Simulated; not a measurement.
No IV, configuration [Rn] 5f13.

Calculated with a radial shooting solver on a logarithmic mesh with Libxc functionals: Dirac Kohn-Sham, PBE, spin-unpolarised, spherical densities, finite nucleus; open shells are shared between the two j in proportion to 2j + 1; Fermi nuclear charge, rms radius 5.9 fm (estimated from 0.836 A^(1/3) + 0.57 fm).

Energy parts (hartree):
part                       energy
total                 -36757.9458
kinetic                48008.7314
electron-nucleus      -97584.9927
Hartree                13400.6132
exchange-correlation    -582.2977

Orbitals (lengths in bohr, moments of r in powers of bohr; <r^-3> diverges for s and p1/2; r(90%) holds 90 % of the orbital's charge):
orbital     occ.  eigenvalue (hartree)  r(90%)  <r^-3>  small-component weight
1s1/2          2             -5493.989  0.0218       -                1.63e-01
2s1/2          2             -1069.661  0.0764       -                3.92e-02
2p1/2          2             -1037.101  0.0654       -                3.96e-02
2p3/2          4             -798.7456  0.0810   51760                3.18e-02
3s1/2          2             -279.2996   0.186       -                1.37e-02
3p1/2          2             -263.9572   0.178       -                1.37e-02
3p3/2          4             -207.5761   0.207   13450                1.14e-02
3d3/2          4             -183.4660   0.184    2419                1.13e-02
3d5/2          6             -172.8075   0.191    1739                1.07e-02
4s1/2          2             -75.96127   0.387       -                5.16e-03
4p1/2          2             -68.73679   0.387       -                5.07e-03
4p3/2          4             -53.29573   0.441    3757                4.18e-03
4d3/2          4             -41.91956   0.442   648.4                3.96e-03
4d5/2          6             -39.21115   0.457   451.6                3.76e-03
4f5/2          6             -24.22080   0.448   118.3                3.42e-03
4f7/2          8             -23.45951   0.455   109.0                3.34e-03
5s1/2          2             -18.41288   0.770       -                1.82e-03
5p1/2          2             -15.38131   0.797       -                1.72e-03
5p3/2          4             -11.31370   0.914   982.4                1.37e-03
5d3/2          4              -6.88016    1.01   146.5                1.15e-03
5d5/2          6              -6.28201    1.06   99.86                1.07e-03
6s1/2          2              -3.43456    1.70       -                4.46e-04
6p1/2          2              -2.50996    1.90       -                3.63e-04
6p3/2          4              -1.86077    2.28   145.3                2.50e-04
5f5/2    5.57143              -1.38605    1.57   14.83                6.10e-04
5f7/2    7.42857              -1.29544    1.63   13.21                5.78e-04

The highest occupied level is 5f7/2 at -35.251 eV. The electron density at the nucleus is 1.449e+07 e/bohr^3. For comparison, the ionisation energy in NIST's Atomic Spectra Database is 41.5 eV (semi-empirical). In exact Kohn-Sham theory the highest level is minus the ionisation energy, but local and semilocal functionals leave it too shallow, through self-interaction and a potential that decays too fast; potentials with the right tail come closer. The density falls to 0.001 e/bohr^3 at r = 3.27 bohr.

Beside tabulated values, note that spin-unpolarised runs miss the spin-polarisation part of the exchange energy of open shells.

Run time: the calculation behind this took 0.15 s of wall time on one thread (processor not recorded).
